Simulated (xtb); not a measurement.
C5H8NO (SMILES [CH2]N1CCCC1=O), doublet, at a GFN2-xTB geometry, atoms displaced at random by about 0.06 Å a coordinate; GFN2-xTB (xtb).

A correct input:

xtb was given this input:
```
$ xtb mol.xyz --gfn 2 --chrg 0 --uhf 1 --ohess --json

# file mol.xyz
15

C      2.08115996     0.26779876    -0.18032317
N      0.77490776     0.29592735     0.01791806
C     -0.07941879     1.42288706    -0.00911998
C     -1.52505506     0.93961456    -0.37920498
C     -1.65228187    -0.49317848     0.30115650
C     -0.11215730    -0.76386067     0.06708507
O      0.39578522    -1.99924897     0.15289363
H      2.64012530    -0.63095418    -0.00956573
H      2.46585806     1.19851118    -0.37502524
H      0.36968555     2.18875544    -0.95361958
H     -0.06778514     2.05657599     0.85669807
H     -2.30273351     1.51520664     0.10355320
H     -1.66027047     0.91530160    -1.43878545
H     -1.66077202    -0.40012953     1.32162011
H     -2.08750201    -1.11322203    -0.29079713
```

It converges to -21.73513 Eh.

Edit:
```diff
-$ xtb mol.xyz --gfn 2 --chrg 0 --uhf 1 --ohess --json
+$ xtb mol.xyz --gfn 2 --chrg 0 --uhf 1 --ohess --gnf2 --json
```

Question: What does the program do after this edit?

Answer: An option is misspelt. The program ignores the option; the run is otherwise unchanged.

Edit:
```diff
-$ xtb mol.xyz --gfn 2 --chrg 0 --uhf 1 --ohess --json
+$ xtb mol.xyz --gfn 2 --chrg 0 --uhf 1 --hess --json
```

Question: What happens when this is run?

Answer: --hess was run on a geometry that wasn't optimised. The run ends without an error, but with the wrong result: -21.65338 Eh against -21.73513 Eh for the correct input (51.30 kcal/mol). Signs: gap 2.49 eV in place of 2.80 eV; gradient norm 0.310 Eh/bohr in place of 0.000 Eh/bohr.

Edit:
```diff
-$ xtb mol.xyz --gfn 2 --chrg 0 --uhf 1 --ohess --json
+$ xtb mol.xyz --gfn 3 --chrg 0 --uhf 1 --ohess --json
```

Question: Predict the outcome of the edited job.

Answer: --gfn 3 names no method. The program accepts it and gives the same energy as the correct input, -21.73513 Eh, so here the slip does no harm.
